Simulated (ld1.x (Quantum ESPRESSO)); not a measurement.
# Pseudopotential generation for Ru: TM, PBE, scalar-relativistic.

- Element: Ru (Z = 44)
- Generator: ld1.x (Quantum ESPRESSO) 7.5
- Type: norm-conserving Troullier–Martins (Kleinman–Bylander form)
- Functional: PBE
- Relativity: scalar-relativistic
- Frozen core: [Ar] 3d10
- Valence charge: 16
- Reference configuration: 4s2 4p6 4d6 5s0 5p0 (charge +2)
- Partial waves: 4s (bound): rc 1.45 bohr; 4p (bound): rc 1.55 bohr; 4d (bound): rc 2.15 bohr
- Local potential: all-electron potential smoothed inside 1.35 bohr (lloc = -1)
- Core correction: none

All-electron outer shells of the reference configuration (PBE, scalar-relativistic, ld1.x):

| shell | level (eV) | outermost node (bohr) | outermost maximum (bohr) |
| --- | --- | --- | --- |
| 3d | -293.46 | – | 0.30 |
| 4s | -96.51 | 0.48 | 0.92 |
| 4p | -66.41 | 0.49 | 0.98 |
| 4d | -24.14 | 0.48 | 1.20 |
| 5s | -19.07 | 1.22 | 2.44 |
| 5p | -13.46 | 1.37 | 2.90 |

Calculated quality:

```
Cutoffs needed           : 70 Ry and 100 Ry (the cutoffs (Ry, on a coarse ladder) from which the occupation-weighted sum of valence levels, in a spherical-Bessel basis at the reference potential, stays within 10 and 1 mRy of its value at 400 Ry)
Ghost test               : no extra level below or beside the all-electron valence levels (s, p, d, f tested) (spherical-Bessel basis up to 400 Ry, 20 bohr box)
Largest excitation error : +959 meV (all-electron minus pseudo) for 4s2 4p6 4d6 5s2 5p0, out of 7 test configurations
```

Generation and tests took about 2.1 s on one core of a shared server CPU.
